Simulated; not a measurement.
A single point on `N/C=C\[SiH2]I`.

```yaml
crystal:
  periodic: [false, false, false]
  atoms:
    - {symbol: N, position_ang: [-1.068595, -1.353470, 0.250206]}
    - {symbol: C, position_ang: [-0.154696, -0.745531, 1.048648]}
    - {symbol: C, position_ang: [0.691281, 0.247056, 0.704879]}
    - {symbol: Si, position_ang: [0.840495, 1.024168, -0.938520]}
    - {symbol: I, position_ang: [-1.358570, 1.821676, -1.769567]}
    - {symbol: H, position_ang: [-1.357045, -0.890675, -0.598597]}
    - {symbol: H, position_ang: [-1.770032, -1.925835, 0.682899]}
    - {symbol: H, position_ang: [-0.121889, -1.154155, 2.056122]}
    - {symbol: H, position_ang: [1.347811, 0.611565, 1.487642]}
    - {symbol: H, position_ang: [1.731570, 2.206764, -0.889174]}
    - {symbol: H, position_ang: [1.285071, 0.101434, -2.013837]}
basis:
  gaussian: {orbitals: def2-QZVPP}
correlation: {method: mp2}
```

```sh
$ dft run in.yaml --threads 4 --pin off --events-out ev --progress --plain --max-ram 10444MiB
```

Output, abridged:

```
Functional definition: HF
3008 factors; integrals over basis functions are off by at most 8.4e-4 eV
mean field evaluation 1: about -19571.4616 eV, gradient 3.8e1 eV
mean field evaluation 2: about -19571.6261 eV, gradient 3.8e1 eV
mean field evaluation 4: about -19575.3402 eV, gradient 3.8e0 eV
mean field evaluation 8: about -19575.3955 eV, gradient 3.0e-1 eV
mean field -19575.39596351 eV, -719.3825329789 hartree, gradient 1.9e-6 eV, S^2 0.000000; 0 other end points of the search recorded, 0 dependent functions left out
12 core orbitals not correlated: weight in the atoms' cores, before any rotation towards them, 1.000 or more for the frozen orbitals, at most 0.000 for the correlated occupied ones
reference -19575.39596351 eV, -719.3825329789 hartree; 20, 20 occupied and 471, 471 virtual orbitals, 3008 factors
second order -37.34878104 eV of doubles, -0.00000000 eV of singles
Total energy: -19612.74474455 eV, -720.7550753664 hartree
```

It took 34 s on 4 threads of an Arm Neoverse V1 on a shared host, with 3.4 GiB of host memory at the peak.
